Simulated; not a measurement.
Two structures of CH6F2Si2, singlet, reached by relaxing down either side of one saddle point (PBE0-D4/def2-TZVP). Energies are electronic, without zero-point energy. Basis: def2-TZVPP and def2-QZVPP; cores frozen in the correlated methods. Extrapolation: Hartree–Fock as exp(−7.88 √X), correlation as X^−2.97. First:

```tsv
atom	x (Å)	y (Å)	z (Å)
Si1	-0.0908	-0.5445	-0.5525
Si2	1.2753	1.3420	-0.2838
C3	-1.2661	-0.9056	0.8255
H4	-1.9568	-0.0721	0.9733
F5	-0.9261	-0.3749	-1.9041
F6	0.8467	-1.8198	-0.7704
H7	0.4245	2.5544	-0.1458
H8	2.0914	1.1905	0.9507
H9	2.1779	1.5051	-1.4527
H10	-1.8502	-1.8016	0.5993
H11	-0.7258	-1.0733	1.7603
```

Second:

```csv
atom,x (Å),y (Å),z (Å)
Si1,0.3941,-1.6275,-0.8803
Si2,1.0125,0.4185,-0.2525
C3,-0.6842,-0.4869,0.0815
H4,-1.0463,2.2523,1.4355
F5,-0.0729,-2.0158,-2.3456
F6,0.8613,-2.9670,-0.1707
H7,-0.7949,2.9309,1.6201
H8,1.8420,0.6755,0.9485
H9,0.9387,1.5921,-1.1545
H10,-1.5556,-0.0509,-0.4072
H11,-0.8947,-0.7210,1.1252
```

Q: Which bonds change from the first to the second?

A: CH₆F₂Si₂ ([CH3][Si]([F])([F])[SiH3]) → CH₄F₂Si₂ ([F][Si]1([F])[CH2][SiH2]1) + H₂; bonds formed: Si2–C3, H4–H7; bonds broken: Si2–H7, C3–H4.

Q: Give the saddle point's structure and its height above each. (To be estimated.)

A: By the calculation: 4.375 eV above the first and 2.101 eV above the second (CCSD(T) at an estimated basis limit (MP2 extrapolated from triple and quadruple zeta, plus CCSD(T) − MP2 in triple zeta)).
```xyz
11
angstrom
Si -0.0164 -1.1264 -0.7687
Si 1.0161 0.8198 -0.1372
C -0.8714 -0.7499 0.7215
H -0.6224 1.2662 0.3762
F -0.8733 -0.8584 -2.0867
F 0.8642 -2.4085 -1.1101
H -0.3372 2.0291 0.1478
H 1.5686 0.8248 1.2364
H 1.5861 2.0159 -0.8400
H -1.9545 -0.8451 0.8018
H -0.3598 -0.9675 1.6591
```

The search had been set up for a 1,2-elimination (forming Si2–H4, breaking Si1–Si2, C3–H4); from that guess it ended on this step instead.

No T1 diagnostic of these runs exceeds 0.015.

Labels in which every atom is bracketed show which atoms are joined, not bond orders.

For scale, one of the runs: CCSD(T)/def2-TZVPP, 261 basis functions, launched by `dft run in.yaml --threads 8 --pin off --events-out ev --progress --plain --max-ram 19148MiB`. Hardware: 8 CPU threads of an AMD EPYC 9R45, shared host. Wall time 27 s; peak host memory 6.2 GiB.
